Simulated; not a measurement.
Compare A (`CBN[SiH3]`) with its isomer B (`BN[SiH2]C`).

Gas-phase electronic energies from the program, PBE0-D4/def2-TZVP geometries. CBS: MP2 limit from def2 TZ/QZ plus the TZ coupled-cluster correction, frozen cores. This one scheme is used for every species. Functionals use def2-TZVPP. Each species was taken in one conformer, which may not be the lowest.

Task: Which is lower in electronic energy at CCSD(T)/CBS, and by how much? (Best estimate.)

Result: the program gave: B, by 0.8 kcal/mol.

Task: Give E(B) − E(A) in kcal/mol with r2SCAN-D4, ωB97M-V, B2PLYP, MP2/def2-TZVPP, HF/def2-TZVPP, LDA (SPW92), PBE-D4. (Estimate.)

Result: Computed: r2SCAN-D4 -0.4, ωB97M-V -0.7, B2PLYP -0.8, MP2/def2-TZVPP -0.9, HF/def2-TZVPP -0.6, LDA (SPW92) 0.7, PBE-D4 -0.2. The order is the other way round with LDA (SPW92).

Task: Does the order hold for the free energy at 298.15 K (harmonic terms from PBE0-D4)? (Estimate.)

Result: the program gave: Yes: G(B) − G(A) = -0.5 kcal/mol, for one conformer each. Modes under 60 cm⁻¹, often nearly free rotors, make the harmonic entropy too high.

Largest T1 diagnostic: 0.012.

Leaving LDA and LC-ωPBE aside and taking each functional with its dispersion term where it has one, the values, not all of them listed here, spread over 1.1 kcal/mol, from B2PLYP to B97M-V. LDA lies +1.1 kcal/mol from PBE without D4. At CCSD(T), def2-SVP lies +1.9 kcal/mol from the extrapolated value and def2-TZVPP +0.1 kcal/mol.

Wall-clock times of runs on species here (12 atoms): LC-wPBE/def2-TZVPP single point (2 runs), 3.2 to 4.2 s each on 2 threads; CCSD(T)/def2-TZVPP single point (2 runs), 3.9 s to 7.4 min each on 2 threads, plus one NVIDIA H100 GPU for one of the runs. The processor was Arm Neoverse V2 (where recorded). Some hosts and some GPUs were shared, and the program was a development build.
